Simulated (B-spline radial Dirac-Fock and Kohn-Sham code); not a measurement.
**Widths and yields of inner-shell holes in Md³⁺**

System: the Md³⁺ ion, configuration [Rn] 5f12.

Input of the calculation (task.json; shells as n, l, electrons):

```json
{"items": [{
  "Z": 101,
  "q": 3,
  "cfg": [[1, 0, 2], [2, 0, 2], [2, 1, 6], [3, 0, 2], [3, 1, 6], [3, 2, 10], [4, 0, 2], [4, 1, 6], [4, 2, 10], [4, 3, 14], [5, 0, 2], [5, 1, 6], [5, 2, 10], [5, 3, 12], [6, 0, 2], [6, 1, 6]],
  "A": 258,
  "rrms": 5.8921,
  "do": ["binding", "quiet", "decay"],
  "holes": ["K", "L1", "L2", "L3", "M1", "M2", "M3", "M4", "M5", "N1", "N2", "N3", "N4", "N5", "N6", "N7"]
}]}
```

Launch: `python xray_run.py task.json out`

Method: a relativistic independent-particle model: LDA orbitals of the hole state, radiative multipoles to third order, Auger rates from the Coulomb interaction with a continuum orbital, Dirac-Fock energies. Computed with a radial atomic solver.

Partial widths are in eV. Coster-Kronig decay leaves a hole in the same principal shell; its rates are the weakest part of the model, often 1.5 to 2.5 times too large and more for N holes. Holes without an open Auger channel, or with an unreliable SCF state, are not listed.

```
 hole  radiative  Auger  Coster-Kronig  total  fluorescence yield  lifetime (fs)
   1s        132   2.47              0    134               0.982        0.00491
   2s       4.00   2.38           11.3   17.7               0.226         0.0373
2p1/2       6.75   3.16           2.64   12.6               0.538         0.0524
2p3/2       5.53   5.11              0   10.6               0.520         0.0619
   3s      0.210   1.88           18.1   20.2              0.0104         0.0326
3p1/2      0.217   1.97           13.9   16.1              0.0135         0.0410
3p3/2      0.245   3.00           9.05   12.3              0.0200         0.0536
3d3/2      0.341   4.15          0.483   4.98              0.0686          0.132
3d5/2      0.311   4.49              0   4.80              0.0648          0.137
   4s     0.0148  0.629           12.1   12.8             0.00115         0.0515
4p1/2     0.0174  0.674           11.6   12.3             0.00141         0.0534
4p3/2     0.0115  0.786           8.79   9.59             0.00120         0.0686
4d3/2    0.00820  0.932           5.38   6.32             0.00130          0.104
4d5/2    0.00639   1.07           4.90   5.98             0.00107          0.110
```
